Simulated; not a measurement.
Reactions of H₉NOSi₃, SMILES `O[SiH2]N[SiH2][SiH3]`.

Computed with an electronic-structure code on PBE0-D4/def2-TZVP structures; ΔE is electronic, products minus reactants. CBS: MP2 limit from def2 TZ/QZ plus the TZ coupled-cluster correction, frozen cores. This one scheme is used for every species. Functionals use def2-TZVPP. B3LYP here is the variant with VWN-RPA as its local correlation; programs differ in this. For Ga outer-core shells are correlated without core-valence functions, which leaves a few kJ/mol of doubt a bond. Scalar relativity is left out up to krypton. Each species was taken in one conformer, which may not be the lowest.

| reaction | ωB97M-V (kcal/mol) | B2PLYP (kcal/mol) | B3LYP-D4 (kcal/mol) | ωB97X-V (kcal/mol) |
| --- | --- | --- | --- | --- |
| `O[SiH2]N[SiH2][SiH3]` + `[BH2][GaH][CH3]` → `[BH2][GaH][SiH3]` + `C[SiH2]N[SiH2]O` | -9.6 | -9.7 | -9.3 | -8.6 |
| `O[SiH2]N[SiH2][SiH3]` → `N[SiH2][SiH3]` + `O[SiH]` | 61.5 | 60.5 | 61.3 | 64.6 |
| `O[SiH2]N[SiH2][SiH3]` + `CO[SiH](F)[SiH3]` → `F[SiH2]N[SiH2][SiH3]` + `CO[SiH](O)[SiH3]` | -0.2 | -1.0 | -0.5 | -0.3 |
| `O[SiH2]N[SiH2][SiH3]` + disilane → trisilane + `O[SiH2]N[SiH3]` | -1.7 | -2.5 | -1.7 | -1.7 |
| `O[SiH2]N[SiH2][SiH3]` → `N[SiH](O)[SiH2][SiH3]` | 13.0 | 12.3 | 11.7 | 11.7 |
| `O[SiH2]N[SiH2][SiH3]` + CH₃OH → `CO[SiH2]N[SiH2]O` + SiH₄ | -27.9 | -28.0 | -27.0 | -26.5 |
| `O[SiH2]N[SiH2][SiH3]` + `[OH][AlH2]` → `[OH][AlH][SiH2]O` + `N[SiH2][SiH3]` | 23.7 | 21.7 | 21.8 | 21.7 |

Question: Give the CCSD(T)/CBS values in the same order. (An estimate is asked.)

Answer: Computed: -8.7, 63.3, -0.4, -2.1, 12.4, -26.7, 22.4 kcal/mol.

Largest T1 diagnostic: 0.016, for `O[SiH]`.

Wall times of runs on species here (4 to 15 atoms): PBE0-D4/def2-TZVPP single point (18 runs), 0.3 to 7.5 s each on 2 to 4 threads, plus one NVIDIA H100 GPU for 4 of the runs; PBE0-D4/def2-TZVP vibrational analysis (11 runs), 6 s to 4.1 min each on 2 to 4 threads. They ran on various AMD EPYC, Arm Neoverse and Intel Xeon processors (where recorded). Some hosts and some GPUs were shared with other jobs. The program was a development build.
